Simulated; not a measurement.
Reactions of ClH5OSSi2, SMILES `O[SiH2][SiH](S)Cl`.

Program: an electronic-structure code. Geometries: PBE0-D4/def2-TZVP. ΔE: electronic, gas phase. CCSD(T)/CBS adds triple-zeta CCSD(T) − MP2 to the extrapolated MP2 energy (def2 sets, frozen cores). This one scheme is used for every species, atoms too. DFT in def2-TZVPP. B3LYP here is the variant with VWN-RPA as its local correlation; programs differ in this. No spin–orbit coupling; open shells (•) take unrestricted orbitals. Spin–orbit coupling would lower the free atoms: a little for Cl, O, S, Si. def2 core potentials past Kr. For Zr outer-core shells are correlated without core-valence functions, so the limit isn't a true one: a few kJ/mol of doubt a bond, and 10 to 20 or more in all where bonds break to atoms. One conformer a species, not always the lowest.

```csv
reaction,ωB97M-V (kJ/mol),PBE0-D4 (kJ/mol),B2PLYP (kJ/mol),B3LYP-D4 (kJ/mol),CCSD(T)/CBS(def2) (kJ/mol)
`O[SiH2][SiH](S)Cl` → `O[SiH3]` + `S[Si]Cl`,121,147,117,124,131
`O[SiH2][SiH](S)Cl` + `OCO` → `OCO[SiH2]O` + `S[SiH2]Cl`,-118,-96,-119,-110,-114
`O[SiH2][SiH](S)Cl` → `O[SiH]` + `S[SiH2]Cl`,171,200,170,179,181
`O[SiH2][SiH](S)Cl` + H₂ → `O[SiH2][SiH2]S` + HCl,82,80,77,82,81
`O[SiH2][SiH](S)Cl` → Cl• + 5 H• + O• + S• + 2 Si•,3240,3198,3162,3201,3239
`O[SiH2][SiH](S)Cl` + `[OH][Zr]([OH])([OH])[SH]` → `O[SiH2][SiH](O)S` + `[OH][Zr]([OH])([SH])[Cl]`,-33,-34,-38,-35,-35
`O[SiH2][SiH](S)Cl` + `CN[SiH2]Cl` → `CN([SiH2]O)[SiH2]Cl` + `S[SiH2]Cl`,-73,-55,-69,-65,-71
`O[SiH2][SiH](S)Cl` → `O[SiH2]S` + `[SiH]Cl`,174,202,172,180,184
`O[SiH2][SiH](S)Cl` + CH₄ → `C[SiH](Cl)[SiH2]O` + H₂S,64,68,66,68,65
`O[SiH2][SiH](S)Cl` + H₂O → `O[SiH2][SiH](O)S` + HCl,5,12,1,5,8
```

Largest T1 diagnostic: 0.017, for `[OH][Zr]([OH])([OH])[SH]`.

Wall-clock times of runs on species here (2 to 14 atoms): PBE0-D4/def2-TZVPP single point (21 runs), 0.05 to 5.5 s each on 2 to 4 threads, plus one NVIDIA H100 GPU for one of the runs; PBE0-D4/def2-TZVP relaxation (21 runs), 0.15 s to 2.1 min each on 2 to 4 threads, plus one NVIDIA H100 GPU for 2 of the runs. They ran on various AMD EPYC, Arm Neoverse and Intel Xeon processors (where recorded). Some hosts and some GPUs were shared, and the program was a development build.
